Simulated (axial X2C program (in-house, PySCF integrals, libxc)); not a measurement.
GaAt: a run with one poor setting

Calculated with an axial X2C code built on PySCF integrals. Spin-free means the one-electron spin-free X2C Hamiltonian. Basis: At dyall-v2z [10s12p9d5f], Ga dyall-v2z [7s8p5d] (cores contracted in-house); Gaussian nuclei, density fitting, unrestricted open shells. Masses: At 209.987 u, Ga 68.926 u.

One setting of this run was spoiled on purpose, so its numbers are not properties of GaAt. Level: B97-3, scalar-relativistic; state M_S = 0, Λ = 0 (closed shell).

```
R (Å)  E − E(lowest point) (eV)  SCF iterations
2.361                    0.6287               9
2.470                    0.2636               9
2.551                    0.1057               9
2.633                    0.0223               9
2.714                    0.0000               8
2.809                    0.0320               9
2.904                    0.1052               9
3.026                    0.2380               9
3.175                    0.4409               9
3.393                    0.7756               9
```

Fit: Re 2.709 Å, ωe 193.4 cm⁻¹, residual 7.5 microhartree, De 3.41 eV.

Output at the reference distance:

```
spin-free X2C-1e  B97-3
basis functions 182  fitting functions 1105  grid points 1232
iter        total energy     max residual
   1     -24817.105922933     1.14e-01
   2     -24817.106353421     4.83e-03
   3     -24817.106247887     7.23e-03
   4     -24817.106503577     3.47e-04
   5     -24817.106503672     2.60e-04
   6     -24817.106504087     2.43e-05
   7     -24817.106504096     6.00e-06
   8     -24817.106504097     1.04e-06
converged
one-electron -34959.00425951  Coulomb 10124.74611699  exact exchange -131.73976599  xc functional -364.88234310  nuclear repulsion 513.77374752
```

**Question.** Which setting was spoiled?
A. integration grid too coarse
B. virtual space cut too low
C. too few iterations allowed
D. an excited determinant was followed
E. density fitting set too sparse

**Answer.** A. Integration grid too coarse: 45 radial and 14 angular points an atom against the usual 100 and 30 (atoms up to Ar take three quarters of the radial points).

Run times: of two timed runs behind this (inputs of 2 atoms), the shorter needed 3.3 s of wall time and the longer 22 s, on one thread of Arm Neoverse N1. The hosts were shared with other jobs.
